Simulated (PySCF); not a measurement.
## Electronic absorption of triethyl borate

Triethyl borate, C₆H₁₅BO₃.
Cartesian coordinates in Å at the PBE0-D3(BJ)/def2-SVP level; atoms count from 1:
```xyz
25
C6H15BO3 angstrom
C      2.9620    1.0231    0.1562
C      2.4037    0.1664   -0.9596
O      1.3791   -0.6884   -0.4993
B      0.0953   -0.2481   -0.3893
O     -0.8661   -1.0883    0.0841
C     -0.5490   -2.4046    0.4799
C     -1.8062   -3.0931    0.9533
O     -0.2190    1.0265   -0.7514
C     -1.5265    1.5469   -0.6566
C     -1.5176    2.8327    0.1390
H      2.1896    1.7054    0.5412
H      3.8064    1.6301   -0.2051
H      3.3185    0.3946    0.9864
H      3.1919   -0.4805   -1.3774
H      2.0266    0.8053   -1.7757
H     -0.0966   -2.9524   -0.3653
H      0.2111   -2.3837    1.2806
H     -2.5565   -3.1266    0.1490
H     -2.2464   -2.5543    1.8059
H     -1.5896   -4.1245    1.2692
H     -2.1984    0.8051   -0.1961
H     -1.8956    1.7360   -1.6798
H     -0.8346    3.5667   -0.3147
H     -1.1843    2.6496    1.1720
H     -2.5252    3.2742    0.1750
```

Level of theory: TDDFT wB97X-D/def2-SVPD, vertical, gas phase, core orbitals frozen in the response in PySCF.

Predict the UV-vis stick spectrum at this level.

| state | λ (nm) | E (eV) | f | main configurations (H = HOMO, L = LUMO) |
| --- | --- | --- | --- | --- |
| S1 | 157.2 | 7.89 | 0.0023 | H→L (79%) |
| S2 | 153.7 | 8.06 | 0.010 | H-1→L (75%) |
| S3 | 143.2 | 8.66 | 0.0083 | H-2→L (39%), H→L+1 (13%) |
| S4 | 141.2 | 8.78 | 0.0006 | H-3→L (55%) |
| S5 | 140.6 | 8.82 | 0.048 | H-2→L (30%), H→L+3 (11%), H-4→L (11%) |
| S6 | 138.3 | 8.96 | 0.058 | H→L+3 (41%), H→L+1 (13%) |
| S7 | 136.7 | 9.07 | 0.071 | H-1→L+4 (28%), H-1→L+3 (25%), H-1→L+2 (13%) |
| S8 | 136.3 | 9.09 | 0.018 | H→L+4 (21%), H-1→L+1 (15%), H→L+2 (14%) |
| S9 | 135.9 | 9.12 | 0.014 | H-1→L+3 (33%), H-1→L+1 (25%), H→L+1 (8%) |
| S10 | 135.4 | 9.16 | 0.038 | H→L+2 (20%), H-1→L+2 (16%), H→L+5 (10%) |

Triplets, Tamm–Dancoff:

```json
{"state": "T1", "E (eV)": "7.84", "λ (nm)": "158.2", "main configurations (H = HOMO, L = LUMO)": "H→L (79%)"}
{"state": "T2", "E (eV)": "8.01", "λ (nm)": "154.8", "main configurations (H = HOMO, L = LUMO)": "H-1→L (72%)"}
{"state": "T3", "E (eV)": "8.38", "λ (nm)": "148.0", "main configurations (H = HOMO, L = LUMO)": "H→L+3 (35%), H→L+10 (10%), H→L+4 (10%)"}
{"state": "T4", "E (eV)": "8.51", "λ (nm)": "145.8", "main configurations (H = HOMO, L = LUMO)": "H-1→L+3 (33%), H-1→L+10 (14%), H-1→L+4 (10%)"}
```

The lowest singlet lies at 7.89 eV (157 nm, vacuum ultraviolet) and is very weak; its leading configuration is HOMO→LUMO (79%). The most intense listed level is S7 at 9.07 eV (137 nm, f = 0.071), 1.18 eV above S1. Löwdin shares by element: HOMO oxygen 57% or more, carbon 16% or more (atoms not listed hold the other 27%); LUMO boron 41%, carbon 15% or more (atoms not listed hold the other 44%). The listed states span 1.27 eV, and the widest gap between neighbours is 0.60 eV (S2 to S3). Orbital energies (eV): HOMO-3 -10.74, HOMO-2 -10.67, HOMO-1 -10.04, HOMO -9.91, LUMO 1.98, LUMO+1 2.70, LUMO+2 2.78. The oscillator strengths of these states sum to 0.268; summed over the whole spectrum of an exact calculation they would give the number of electrons, 80 (Thomas–Reiche–Kuhn). No computed singlet lies in the visible range (380 to 750 nm); the lowest, at 157 nm, stands 4.62 eV above its violet end (3.26 eV). The vertical ionisation energy (ΔSCF) is 10.04 eV, 0.88 eV above S10. The window holds the lowest 10 singlets.

One conformer stands for the species.

The TDDFT wB97X-D/def2-SVPD run behind this (25 atoms in its input) took 10 min of wall time on one thread of AMD EPYC 9R45, with a peak memory of 1.6 GiB. The host was shared with other jobs.
